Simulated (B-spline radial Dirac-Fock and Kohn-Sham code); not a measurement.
**Internal conversion coefficients of Es at 924 keV**

Z = 99 (einsteinium), transition energy 924 keV. The computed values come from a B-spline atomic structure program: a Dirac-Hartree-Slater potential of the neutral atom with a Latter tail (no hole, which puts coefficients of high multipoles low close above an edge), finite nucleus with surface currents. Subshells that would emit electrons below 1 keV are left out.

```
subshell  electron energy (keV)        E1        E2        E3        M1        M3
       K                 784.90   0.00455    0.0134    0.0301    0.0688     0.238
      L1                 897.18  0.000689   0.00252   0.00728    0.0125    0.0598
      L2                 897.99  0.000112   0.00156   0.00794   0.00188    0.0143
      L3                 903.59  4.11e-05  0.000224  0.000719  4.25e-05   0.00365
      M1                 917.05  0.000162  0.000617   0.00187   0.00303    0.0153
      M2                 917.43  2.98e-05  0.000429   0.00223  0.000514   0.00406
      M3                 918.75  1.17e-05  6.59e-05  0.000214  1.22e-05   0.00113
      M4                 919.37  1.40e-07  9.09e-07  3.52e-06  1.66e-07  2.17e-05
      M5                 919.63  1.97e-07  4.65e-07  1.68e-06  1.64e-07  1.81e-06
      N1                 922.14  4.54e-05  0.000174  0.000533  0.000854   0.00437
      N2                 922.33  8.36e-06  0.000121  0.000634  0.000145   0.00116
      N3                 922.68  3.30e-06  1.88e-05  6.14e-05  3.46e-06  0.000326
      N4                 922.98  4.59e-08  3.00e-07  1.16e-06  5.47e-08  7.24e-06
      N5                 923.04  6.41e-08  1.52e-07  5.53e-07  5.37e-08  5.99e-07
      N6                 923.43  9.47e-11  2.77e-10  1.12e-09  7.68e-11  1.66e-09
      N7                 923.44  2.14e-10  4.46e-10  1.00e-09  1.81e-10  6.84e-10
   total                          0.00567    0.0192    0.0520    0.0882     0.344
```

Task: For a pure E1 transition, what fraction of decays emits a photon?

Result: 1/(1 + α) = 0.994 with the total α = 0.00567; the total includes the outer subshells that are not listed.
